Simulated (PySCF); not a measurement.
**Computed properties of C5H10, SMILES C[C@H]1C[C@@H]1C**

C5H10, SMILES [C@H]1(C)C[C@@H]1C. Geometry optimised at PBE0-D3(BJ)/def2-SVP. One conformer was computed; it need not be the lowest. All values are computed for the isolated molecule unless a solvent is named; none is compared with measurement here.

**Structure.** The optimised structure has C2 symmetry. All 39 harmonic modes at PBE0-D3(BJ)/def2-SVP (PySCF) are real, so it is a minimum. With heavy atoms numbered as in [CH3:1][C@H:2]1[CH2:3][C@@H:4]1[CH3:5], the shortest bond between them is C2–C4 at 1.502 Å and the longest C1–C2 at 1.505 Å.

**Vibrations.** The strongest infrared lines (harmonic, unscaled, degenerate partners summed) lie at 3044 cm⁻¹ (59 km/mol, H 97 %), 3157 cm⁻¹ (41 km/mol, H 92 %, C 8 %), 3135 cm⁻¹ (25 km/mol, H 91 %, C 9 %). The softest mode is at 203 cm⁻¹ and the zero-point energy is 86.5 kcal/mol.

**Electronic structure.** B3LYP/def2-TZVP (PySCF) places the frontier levels at -7.40 and 1.16 eV, a gap of 8.56 eV, and gives a dipole moment of 0.12 D and a mean polarisability of 60.3 bohr³. PBE/def2-TZVP (PySCF) at the same geometry gives -6.33 and 0.72 eV, so its gap is 1.51 eV narrower. An orbital gap is neither the optical nor the fundamental gap.

**Excitations.** TDDFT-ωB97X/def2-SVPD (PySCF) has S1 at 8.28 eV (150 nm, f = 0.016, weak); the most intense of the 10 singlets computed lies at 9.92 eV (f = 0.05). T1 (TDA) is at 8.19 eV. TDDFT-PBE/def2-SVPD (PySCF) puts S1 at 6.69 eV. No vertical singlet excitation falls in the visible range (under 3.1 eV).

**NMR.** GIAO shifts at PBE0/pcSseg-1 (PySCF) (non-relativistic, atoms alike by connectivity averaged): ¹³C from 17.1 to 22.6 ppm against TMS; ¹H from 0.4 to 1.3 ppm against TMS.

**Solvation.** SMD-M06-2X/def2-SVP (PySCF) gives 1.2 kcal/mol in water, -3.8 kcal/mol in toluene, -4.1 kcal/mol in dichloromethane (1 M in both phases, gas-phase geometry).
